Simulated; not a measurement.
System: CBr₃F, charge 0, singlet. CBr3F (tribromo(fluoro)methane, SMILES FC(Br)(Br)Br).
B3LYP-D3(BJ)/def2-TZVP minimum from the program:
```xyz
5

F      0.0070    -0.0083     1.7726
C      0.0017    -0.0020     0.4352
Br     1.7771    -0.5289    -0.1863
Br    -0.4308     1.8053    -0.1667
Br    -1.3484    -1.2739    -0.1774
```
Charge 0, spin multiplicity 1.

Total energies in cc-pVDZ, 32 correlated electrons, 44 frozen orbitals. Open shells are spin-unrestricted; no spin-orbit coupling. Correlated methods leave the cores frozen (noble-gas shells, and filled d and f shells in the p block). No relativity. Spin-orbit terms, left out, reach several kcal/mol for Br and I, and more for heavier atoms.

```json
[
 {"method": "HF", "program": "unnamed code", "energy (Eh)": "-7854.41995", "minus CCSDT(Q) (mEh)": "726.13"},
 {"method": "MP2", "program": "unnamed code", "energy (Eh)": "-7855.09634", "minus CCSDT(Q) (mEh)": "49.74"},
 {"method": "CCSD", "program": "unnamed code", "energy (Eh)": "-7855.12362", "minus CCSDT(Q) (mEh)": "22.47"},
 {"method": "CCSD(T)", "program": "unnamed code", "energy (Eh)": "-7855.14367", "minus CCSDT(Q) (mEh)": "2.41"},
 {"method": "CCSDT(Q)", "program": "unnamed code", "energy (Eh)": "-7855.14608", "minus CCSDT(Q) (mEh)": "0.00"}
]
```

Rough core times of the program's runs on a shared machine: CCSD(T) under 20 s, CCSDT(Q) 20 min.
